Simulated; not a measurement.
Reaction (redistribution): `[SiH3][SiH]1B[SiH2]1` + `O[C]1=[CH][GaH]1` → `O[Si@H]1B[Si@@H]1[SiH3]` + `[CH]1=[CH][GaH]1`

Gas-phase electronic energies from the program, PBE0-D4/def2-TZVP geometries. CCSD(T)/CBS is the MP2 limit (def2-TZVPP, def2-QZVPP) plus CCSD(T) − MP2 in def2-TZVPP, frozen cores. DFT in def2-TZVPP. B3LYP here is the variant with VWN-RPA as its local correlation; programs differ in this. For Ga outer-core shells are correlated without core-valence functions, which leaves a few kJ/mol of doubt a bond. Scalar relativity is left out up to krypton. Each species was taken in one conformer, which may not be the lowest.

Problem. Is it downhill or uphill in electronic energy at CCSD(T)/CBS, and by how much? (Estimate.)

Solution. Computed: Downhill: ΔE = -131.4 kJ/mol.

Problem. What do these levels give: BLYP-D4, B3LYP-D4, BHLYP-D4, CAM-B3LYP-D4, B3LYP, BHLYP, LC-ωPBE, RPA@PBE/def2-TZVPP, HF/def2-SVP, CCSD(T)/def2-SVP, CCSD/def2-TZVPP, CCSD(T)/def2-TZVPP? (Estimate.)

Solution. The calculation gave: BLYP-D4 -127.5, B3LYP-D4 -130.3, BHLYP-D4 -136.2, CAM-B3LYP-D4 -130.3, B3LYP -127.1, BHLYP -133.0, LC-ωPBE -117.7, RPA@PBE/def2-TZVPP -126.9, HF/def2-SVP -109.8, CCSD(T)/def2-SVP -100.9, CCSD/def2-TZVPP -132.4, CCSD(T)/def2-TZVPP -130.2 kJ/mol.

Largest T1 diagnostic among the species: 0.016.

The D4 term adds −3.2 kJ/mol with B3LYP and −1.8 kJ/mol with PBE0; it sums over pairs of atoms, weighted by their polarisabilities, and B3LYP, whose exchange is more repulsive, gets the larger term. From r2SCAN to r2SCAN0 (25 % exact exchange), in def2-TZVPP and without D4, ΔE moves by −3.1 kJ/mol. At CCSD(T), def2-SVP lies +30.5 kJ/mol from the extrapolated value and def2-TZVPP +1.2 kJ/mol.

Wall times of runs on species here (6 to 12 atoms): BLYP-D4/def2-TZVPP single point (4 runs), 1.1 to 3.1 s each; PBE0-D4/def2-TZVPP single point (4 runs), 1.6 to 4.8 s each; MP2/def2-QZVPP single point (4 runs), 12 to 30 s each; PBE0-D4/def2-TZVP vibrational analysis (4 runs), 56 s to 3.4 min each. They ran on 2 to 4 threads of Arm Neoverse V1 or Arm Neoverse V2 (where recorded). Some hosts were shared with other jobs. The program was a development build.
